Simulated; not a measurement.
Values are calculated unless marked as measured or tabulated.
Problem. These are the eigenvalues of the occupied orbitals of an atom or ion with whole-number occupations (hartree). Level of theory: scalar-relativistic Kohn-Sham, SOGGA, spin-unpolarised, spherical densities, point nucleus (a radial shooting solver on a logarithmic mesh with Libxc functionals).

orbital  eigenvalue
1s        -7885.754
2s        -1637.644
2p        -1179.882
3s        -442.7926
3p        -321.6920
3d        -256.8812
4s        -129.3114
4p        -90.35772
4d        -65.75110
4f        -43.60162
5s        -35.30078
5p        -22.24972
5d        -13.15480
6s         -7.46184
5f         -4.92715
6p         -3.77503
6d         -1.26673
7s         -1.08416
7p         -0.40894
6f         -0.01502

Which element is it, and in what charge state? The configuration may be excited.

Solution. Z = 116, livermorium, charge 0: Lv in [Rn] 5f14 6d10 7s1 7p4 6f1. The list shows which subshells hold electrons but not how many an open one holds; the 1s level, -7885.8 hartree, gives Z - s = 125.6 by -(Z - s)^2/2, which with screening and relativity narrows Z to a few neighbours, and the depths of the outer levels then fix element, charge and occupations together.

The calculation behind this took 0.33 s (wall time) on one thread (processor not recorded).
